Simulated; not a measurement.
Reactions of C3H11NSi (`C[SiH2]N(C)C`).

Calculated with an electronic-structure code (gas phase, PBE0-D4/def2-TZVP geometries, no zero-point term in ΔE). CCSD(T)/CBS is the MP2 limit (def2-TZVPP, def2-QZVPP) plus CCSD(T) − MP2 in def2-TZVPP, frozen cores. This one scheme is used for every species. Double bonds are as drawn, so ΔE can hold a change between cis and trans. DFT in def2-TZVPP. B3LYP here is the variant with VWN-RPA as its local correlation; programs differ in this. def2 core potentials past Kr. For Br, Sn outer-core shells are correlated without core-valence functions, which leaves a few kJ/mol of doubt a bond. Scalar relativity is left out up to krypton. One conformer a species, not always the lowest.

```tsv
reaction	CCSD(T)/CBS(def2) (kJ/mol)
`C[SiH2]N(C)C` + `N[SiH2]F` → `C[SiH2]N[SiH2]F` + `CNC`	?
`C[SiH2]N(C)C` + `FCBr` → `C[SiH2]C(F)Br` + `CNC`	57
`C[SiH2]N(C)C` + `F[SiH2]C[SiH3]` → `C[SiH2]C[SiH2]F` + `CN(C)[SiH3]`	0
`C[SiH2]N(C)C` + `OC([SiH3])BF` → `CN(C)[SiH2]O` + `CC([SiH3])BF`	-178
`C[SiH2]N(C)C` + `C[SiH2][SiH2]F` → `C[SiH2][SiH2][SiH2]F` + `CN(C)C`	?
`C[SiH2]N(C)C` + `O/C=C\F` → `CO/C=C/F` + `CN(C)[SiH3]`	?
`C[SiH2]N(C)C` + `C[NH][SnH3]` → `C[SiH2][NH][SnH3]` + `CN(C)C`	-45
`C[SiH2]N(C)C` + `N[Si](O)(F)Cl` → `CO[Si](N)(F)Cl` + `CN(C)[SiH3]`	100
`C[SiH2]N(C)C` + H₂O → `CN(C)[SiH2]O` + CH₄	-111
`C[SiH2]N(C)C` + `C[NH][AlH2]` → `C[SiH2][N](C)[AlH2]` + `CNC`	-6
```

(1) Fill in the missing values. (Estimate.)

Largest T1 diagnostic: 0.013, for `OC([SiH3])BF`.

Results:

(1) The calculation gave: `C[SiH2]N(C)C` + `N[SiH2]F` → `C[SiH2]N[SiH2]F` + `CNC`: -10.9 kJ/mol; `C[SiH2]N(C)C` + `C[SiH2][SiH2]F` → `C[SiH2][SiH2][SiH2]F` + `CN(C)C`: +94.0 kJ/mol; `C[SiH2]N(C)C` + `O/C=C\F` → `CO/C=C/F` + `CN(C)[SiH3]`: +101.1 kJ/mol.

Wall times of runs on species here (3 to 16 atoms): PBE0-D4/def2-TZVPP single point (25 runs), 0.2 to 6.5 s each on 2 to 4 threads, plus one NVIDIA H100 GPU for 2 of the runs; PBE0-D4/def2-TZVP vibrational analysis (16 runs), 0.8 s to 4 min each on 2 to 4 threads, plus one NVIDIA H100 GPU for one of the runs. They ran on various AMD EPYC, Arm Neoverse and Intel Xeon processors (where recorded). Some hosts and some GPUs were shared, so the times are rough. The program was a development build.
